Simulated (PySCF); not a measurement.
Method: B3LYP-D3(BJ)/def2-TZVP // PBE0-D3(BJ)/def2-SVP in PySCF 2.14.0. All species are isolated molecules in the gas phase. One relaxed conformer stands for a flexible species; it need not be the lowest. B3LYP has the VWN-RPA correlation part, as in Gaussian. Delta-SCF ions had no search for a lower state. 

Reference species: [Ga(CH3)3(NCH)] (neutral, multiplicity 1).

| Quantity | Result |
|---|---|
| HOMO–LUMO gap | 5.32 eV |
| HOMO | -6.53 eV |
| vertical ionisation energy (Delta-SCF) | 8.59 eV |

After one change: the HOMO–LUMO gap decreases by 1.03 eV; the HOMO rises by 0.22 eV; the vertical ionisation energy (Delta-SCF) falls by 0.33 eV.

Problem. What was changed between the two runs? The new species is one of these.
A. [Ga(CH3)3(H2S)]
B. [Ga(CH3)3(N(CH3)3)]
C. [Ga(CH3)3(CH3OH)]
D. [Ga(CH3)3(pyridine)]

Solution. D, [Ga(CH3)3(pyridine)]
